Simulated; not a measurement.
`NC#CF` and `NC#C[O][GeH3]` differ in one atom or group.

PBE0-D4/def2-TZVP geometries, multiplicity 1. Each molecule was computed in one conformer, which needn't be the lowest.

Scalar relativity is left out up to krypton.

```
                                          property  `NC#CF`
              HOMO–LUMO gap (PBE0/def2-TZVPP) / eV     7.27
           HOMO–LUMO gap (ωB97M-V/def2-TZVPP) / eV    10.91
size of the dipole moment (ωB97M-V/def2-TZVPP) / D     2.19
               HOMO–LUMO gap (PBE/def2-TZVPP) / eV     5.11
                 LUMO energy (PBE/def2-TZVPP) / eV    -0.04
                 HOMO energy (PBE/def2-TZVPP) / eV    -5.15
```

What does the change do to each property? (An estimate is asked.)

The program gave:
| property | `NC#C[O][GeH3]` | shift |
| --- | --- | --- |
| HOMO–LUMO gap (PBE0/def2-TZVPP) / eV | 5.55 | -1.72 |
| HOMO–LUMO gap (ωB97M-V/def2-TZVPP) / eV | 9.58 | -1.33 |
| size of the dipole moment (ωB97M-V/def2-TZVPP) / D | 2.89 | 0.70 |
| HOMO–LUMO gap (PBE/def2-TZVPP) / eV | 3.46 | -1.65 |
| LUMO energy (PBE/def2-TZVPP) / eV | -1.09 | -1.05 |
| HOMO energy (PBE/def2-TZVPP) / eV | -4.55 | 0.60 |

With PBE0 the HOMO rises by 0.73 eV and the LUMO falls by 0.98 eV, so the gap narrows by about 1.71 eV. PBE moves the HOMO by 0.60 eV and ωB97M-V by 0.78 eV. Dipoles are sizes alone; their direction can turn.

Positive LUMOs are unbound, so they and the gaps depend on the basis.

Wall times of runs on species here (6 to 10 atoms): PBE0-D4/def2-TZVPP single point (2 runs), 1.1 to 2.4 s each on 2 to 4 threads; B97M-V/def2-TZVPP single point, 2 s on 2 threads; PBE0-D4/def2-TZVP relaxation (2 runs), 14 to 20 s each on 2 to 4 threads; PBE0-D4/def2-TZVP vibrational analysis, 45 s on 2 threads. They ran on Arm Neoverse V2 or Intel Xeon 6975P-C. The hosts were shared, so the times are rough. The program was a development build.
